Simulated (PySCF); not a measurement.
[RuCp(CO)2(NCH)]+, C8H6NO2Ru (charge +1 and singlet state).
Bonds: Ru1–C2, Ru1–C3, Ru1–C4, Ru1–C5, Ru1–C6, Ru1–C12, Ru1–C14, Ru1–N16, C2–C3, C2–C6, C3–C4, C4–C5, C5–C6, C12–O13, C14–O15, N16–C17. Hydrogens: H7 on C2; H8 on C3; H9 on C4; H10 on C5; H11 on C6; H18 on C17.

Method: PBE0-D3(BJ)/def2-SVP geometry optimisation, gas phase, def2 core potentials past Kr in PySCF 2.14.0; density fitting, grid level 1; the optimiser is geomeTRIC in internal coordinates, started from a GFN2-xTB structure with every atom displaced at random (about 0.03 Å).

Step 0: E = -16527.5122 eV
```
atom  x, y, z in Å  |  force x, y, z in eV/Å
Ru1     0.1332    0.1502   -0.5128   -1.827   3.338   1.106
C2      0.4084   -1.0393    1.2870   -0.382   0.262   0.531
C3     -0.9827   -0.5332    1.3060    7.159   3.189  -0.253
C4     -0.7640    0.8862    1.4132   -8.861  -0.650   1.146
C5      0.5041    1.2523    1.3516    4.523   2.900   1.145
C6      1.2891    0.0922    1.3571   -0.041  -2.079   0.018
H7      0.7386   -2.0700    1.4112   -0.089  -0.093  -0.273
H8     -1.7616   -1.1149    1.4646   -4.435  -2.610   0.451
H9     -1.7055    1.5567    1.6720    2.128  -0.992  -1.020
H10     0.8779    2.2547    1.6473   -0.163  -0.460  -0.740
H11     2.3475    0.0228    1.5269    0.674   0.052  -0.270
C12     1.6084    0.5185   -1.5850   -6.178  -1.923   4.403
O13     2.4595    0.7316   -2.2113    7.136   1.854  -5.117
C14    -0.9660    1.4891   -1.5084    3.818  -4.685   2.952
O15    -1.5415    2.2381   -2.0560   -3.080   3.923  -2.680
N16    -0.5327   -1.2244   -1.6034   -0.670  -3.319  -2.072
C17    -0.8975   -2.1634   -2.1871    0.424   1.611   0.937
H18    -1.2716   -3.0302   -2.6951   -0.136  -0.316  -0.265
```

Problem. Estimate the geometry and energy of step 1. (The exact step hangs on the optimiser's Hessian estimate; all steps are aligned on step 0, rigid shifts and turns removed.)

Solution. E = -16529.0636 eV, largest force 1.796 eV/Å
```
atom  x, y, z in Å  |  force x, y, z in eV/Å
Ru1     0.1134    0.1806   -0.4781   -0.686   1.368  -0.214
C2      0.4261   -1.0310    1.3348   -0.071   0.742   0.388
C3     -0.9241   -0.4917    1.3631    0.443  -0.705   0.484
C4     -0.8528    0.9261    1.4496   -0.478  -1.384   0.083
C5      0.5080    1.2885    1.4088    0.941   0.292   0.301
C6      1.3005    0.0892    1.3855   -0.086  -0.357   0.287
H7      0.7468   -2.0698    1.4168   -0.189  -0.021  -0.189
H8     -1.7941   -1.1303    1.5072   -0.269   0.200  -0.345
H9     -1.7288    1.5498    1.6007   -0.010   0.349  -0.262
H10     0.8891    2.2849    1.6268    0.091   0.106  -0.410
H11     2.3844    0.0163    1.4917    0.000   0.177  -0.241
C12     1.6295    0.5267   -1.5952   -1.320  -0.484   0.931
O13     2.5246    0.7441   -2.2392    1.160   0.298  -0.758
C14    -0.9383    1.4545   -1.4701    1.166  -1.223   0.608
O15    -1.5434    2.2224   -2.0232   -0.814   0.957  -0.579
N16    -0.5577   -1.2933   -1.6450    0.118  -0.616  -0.192
C17    -0.9281   -2.2010   -2.2503   -0.043   0.276   0.138
H18    -1.3114   -3.0490   -2.8062    0.046   0.026  -0.028
```

The energy changes by -1.5514 eV. The first-order estimate −F·Δx gives -2.9131 eV and the mean of the old and new forces, exact on a quadratic surface, -1.6091 eV. The step makes an angle of 62° with the force vector and moves no atom by more than 0.120 Å.

The cost below is that of the whole optimisation. Hardware: one thread, Arm Neoverse V2 (aarch64), on a shared host. Cost: 5.3 min, 1.1 GiB resident at most.
